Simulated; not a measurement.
The gradient vanishes at this geometry of CH5FSi2.

```xyz
9

F     -0.4390     1.8921     0.9628
Si    -0.9841    -0.8048    -0.0371
Si     1.2394    -0.2800    -0.0546
C     -0.2242     0.9487    -0.0365
H     -1.4598    -1.2865     1.2762
H     -1.8794    -1.1757    -1.1547
H      1.8998    -0.4936     1.2498
H      2.1893    -0.2153    -1.1866
H     -0.3420     1.4149    -1.0191
```
Charge 0, spin multiplicity 1.

Task: Minimum or saddle, according to B3LYP (VWN5)/def2-TZVP, restricted?

Result: Minimum. Modes (cm⁻¹): 193, 225, 335, 412, 441, 533 (the lowest ones). Another start of this set ends 238.9 kJ/mol lower at this level (F[SiH2]C=[SiH2]; C1).
